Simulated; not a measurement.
Values are calculated unless marked as measured or tabulated.
All-electron atom: Pu55+ in [Kr] 4d3 (the NIST ground configuration).

Code: a radial shooting solver on a logarithmic mesh with Libxc functionals. Model: non-relativistic Kohn-Sham, LB94 model potential, spin-polarised, spherical densities, point nucleus; open shells are filled with parallel spins first (spin-orbit coupling, left out, can overturn this in heavy ions); relativity is left out, which matters for an element this heavy.

Energy parts (hartree):
kinetic: 24731.3451
electron-nucleus: -53866.6411
Hartree: 4753.7088
(The LB94 potential has no energy functional, so no total or exchange-correlation energy is given.)

Orbitals (lengths in bohr, moments of r in powers of bohr; <r^-3> diverges for s and p1/2; r(max) is where P^2 peaks; r(90%) holds 90 % of the orbital's charge):
| orbital | occ. | eigenvalue (hartree) | <r^-3> | r(90%) | r(max) | <1/r> |
|---|---|---|---|---|---|---|
| 1s up | 1 | -3978.833 | - | 0.0285 | 0.01068 | 93.48 |
| 1s down | 1 | -3978.843 | - | 0.0285 | 0.01068 | 93.48 |
| 2s up | 1 | -784.0175 | - | 0.103 | 0.05770 | 22.21 |
| 2s down | 1 | -783.9266 | - | 0.103 | 0.05770 | 22.21 |
| 2p up | 3 | -763.0689 | 30250 | 0.0911 | 0.04463 | 22.27 |
| 2p down | 3 | -763.0214 | 30260 | 0.0911 | 0.04463 | 22.27 |
| 3s up | 1 | -276.4194 | - | 0.238 | 0.1546 | 8.913 |
| 3s down | 1 | -276.4436 | - | 0.238 | 0.1547 | 8.908 |
| 3p up | 3 | -266.4325 | 7121 | 0.230 | 0.1447 | 8.877 |
| 3p down | 3 | -266.4225 | 7109 | 0.230 | 0.1448 | 8.872 |
| 3d up | 5 | -248.0559 | 1296 | 0.206 | 0.1124 | 8.808 |
| 3d down | 5 | -247.9607 | 1295 | 0.206 | 0.1125 | 8.803 |
| 4s up | 1 | -134.4111 | - | 0.451 | 0.3179 | 4.504 |
| 4s down | 1 | -134.0934 | - | 0.451 | 0.3177 | 4.507 |
| 4p up | 3 | -129.8132 | 2385 | 0.448 | 0.3121 | 4.462 |
| 4p down | 3 | -129.5045 | 2392 | 0.448 | 0.3119 | 4.467 |
| 4d up | 3 | -121.6641 | 423.6 | 0.437 | 0.2940 | 4.379 |
| 4d down | 0 | -121.4002 | 426.2 | 0.437 | 0.2936 | 4.389 |

The highest occupied level is 4d up at -3310.6 eV. Spin moment in Bohr magnetons: 3. The density falls to 0.001 e/bohr^3 at r = 0.84 bohr. Summed over all electrons, <r^2> = 1.688 bohr^2, which gives a Langevin (diamagnetic) susceptibility term of -1.34 x 10^-6 cm^3/mol. The spin density at the nucleus is -2.944 e/bohr^3 (1s 0.954, 2s -9.359, 3s 9.713, 4s -4.251). For comparison, the ionisation energy in NIST's Atomic Spectra Database is 3366 eV (theoretical). In exact Kohn-Sham theory the highest level is minus the ionisation energy; the functional's error, spin-orbit coupling or QED terms that a run lacks, the filling of open shells and the uncertainty of a tabulated value can all part the two. The electron density at the nucleus is 6.007e+05 e/bohr^3.

The calculation behind this took 0.28 s (wall time) on one thread (processor not recorded).
